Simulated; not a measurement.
All-electron atom: Rg in [Rn] 5f14 6d10 7s(up 0.5, down 0.5) (fractional occupations, a model configuration). All-electron calculation, scalar-relativistic Kohn-Sham, r2SCAN, spin-polarised, spherical densities, finite nucleus; meta-GGA in the generalised Kohn-Sham scheme; Fermi nuclear charge, rms radius 6.05 fm (estimated from 0.836 A^(1/3) + 0.57 fm). Program: a radial shooting solver on a logarithmic mesh with Libxc functionals.

Normalised radial functions P(r) = r R(r), r in bohr:

r	5f	6p	7s
0.002146	0.0000	0.0181	0.0637
0.002932	0.0000	0.0285	0.0661
0.004005	0.0000	0.0444	0.0636
0.005471	0.0001	0.0679	0.0535
0.007475	0.0002	0.1007	0.0333
0.01021	0.0006	0.1428	0.0016
0.01395	0.0018	0.1892	-0.0388
0.01906	0.0051	0.2246	-0.0772
0.02604	0.0143	0.2197	-0.0930
0.03557	0.0377	0.1375	-0.0619
0.0486	0.0920	-0.0373	0.0215
0.06639	0.2026	-0.2403	0.1117
0.0907	0.3885	-0.2994	0.1122
0.1239	0.6166	-0.0593	-0.0269
0.1693	0.7454	0.3299	-0.1699
0.2313	0.5479	0.3631	-0.0810
0.3159	-0.0811	-0.1748	0.1812
0.4316	-0.8721	-0.6070	0.1927
0.5897	-1.2985	-0.1679	-0.1607
0.8056	-1.1341	0.7281	-0.3590
1.101	-0.6686	1.1011	-0.0429
1.503	-0.2736	0.7912	0.4703
2.054	-0.0762	0.3357	0.7201
2.806	-0.0136	0.0850	0.6173
3.834	-0.0014	0.0116	0.3536
5.237	-0.0001	0.0007	0.1347
7.155	0.0000	0.0000	0.0317

5f: eigenvalue -64.002 eV, 1 radial node at r = 0.306 bohr, <r> = 0.730 bohr, 90 % of the charge inside 1.10 bohr. 6p: eigenvalue -57.417 eV, 4 radial nodes at r = 0.0459, 0.130, 0.291, 0.626 bohr, <r> = 1.20 bohr, 90 % of the charge inside 1.72 bohr. 7s: eigenvalue -8.470 eV, 6 radial nodes at r = 0.0103, 0.0454, 0.118, 0.255, 0.520, 1.13 bohr, <r> = 2.55 bohr, 90 % of the charge inside 3.77 bohr.

Cost: the run behind this took 0.25 s on one thread (processor not recorded).
